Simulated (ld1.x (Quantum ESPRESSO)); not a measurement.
# Pseudopotential generation for potassium (K): ultrasoft, Wu–Cohen, non-relativistic.

```json
{
  "Element": "potassium",
  "Generator": "ld1.x (Quantum ESPRESSO) 7.5",
  "Type": "ultrasoft",
  "Functional": "Wu–Cohen",
  "Relativity": "non-relativistic",
  "Frozen core": "[Ne]",
  "Valence charge": "9",
  "Reference configuration": "3s2 3p6 4s1 4p0",
  "Partial waves": "3s (bound): rcut 2.10, rcutus 2.65 bohr; 4s (bound): rcut 2.10, rcutus 2.65 bohr; 3p (bound): rcut 2.20, rcutus 2.35 bohr; 4p (bound, empty): rcut 2.20, rcutus 2.35 bohr; 3d channel at 0.4 Ry: rcut 1.40, rcutus 1.95 bohr; 3d channel at 1.9 Ry: rcut 1.40, rcutus 1.95 bohr",
  "Local potential": "all-electron potential smoothed inside 2.10 bohr (lloc = -1)",
  "Core correction": "a·sin(br)/r model core inside 1.00 bohr",
  "Augmentation charge": "built from norm-conserving waves at rcut, not smoothed further"
}
```

All-electron outer shells of the reference configuration (Wu–Cohen, non-relativistic, ld1.x):

```csv
shell,level (eV),outermost node (bohr),outermost maximum (bohr)
2p,-280.02,–,0.26
3s,-35.03,0.48,1.08
3p,-18.89,0.45,1.15
4s,-2.26,1.59,4.34
4p,-0.80,1.88,5.71
```

(1) Is the overlap operator S = 1 + Σ q|β⟩⟨β| positive definite (Bessel basis up to 400 Ry)?

(2) Tests: 3s2 3p6 4s0 4p0; 3s2 3p6 4s0.5 4p0; 3s2 3p6 4s0 4p1; 3s2 3p5 4s1 4p0; 3s1 3p6 4s1 4p0. Which has the largest error in its energy relative to the reference configuration, and how large is it?

## Answers

(1) No: its lowest eigenvalue is -0.177, in the s channel, so the generalised eigenproblem breaks down once the basis is large enough.

(2) 3s1 3p6 4s1 4p0, with -1394 meV (all-electron minus pseudo) on +41.63 eV.

A Bessel basis up to 400 Ry misses an occupied level by 0.33 Ry, so cutoffs and ghosts were not judged. Its overlap operator is not positive definite in a basis up to 400 Ry (lowest eigenvalue s -0.18), so the file is unfit for use: the generalised eigenproblem breaks down once the basis is large enough, and its test numbers describe a broken file. The potential misses its own reference levels by up to 0.9 eV.

Timing: the run behind this took 1.5 s (wall time) on one thread (processor not recorded).
